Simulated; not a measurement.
The gradient vanishes at this geometry of SiH(OH)3 (point group Cs).

```xyz
8

Si     0.2009     0.0528     0.2141
H      0.7682     0.3870     1.5472
O      0.7258     1.0651    -0.9803
H      0.5339     2.0052    -0.8454
O     -1.4328     0.1348     0.4793
H     -2.0000    -0.0555    -0.2853
O      0.7038    -1.4159    -0.3491
H      0.5002    -2.1735     0.2193
```
Charge 0, spin multiplicity 1.

**Question.** Minimum or saddle, according to PBE/def2-TZVP, restricted as run?

**Answer.** Minimum. Harmonic wavenumbers (cm⁻¹): 82, 243, 289, 307, 374, 376 (the lowest ones). Another start of this set ends 0.86 kcal/mol lower at this level (tetrahedral; that end against this one: another conformation, H–O–Si–O torsions 26/47/68/70/149/173° against 58/179/180°; C1).
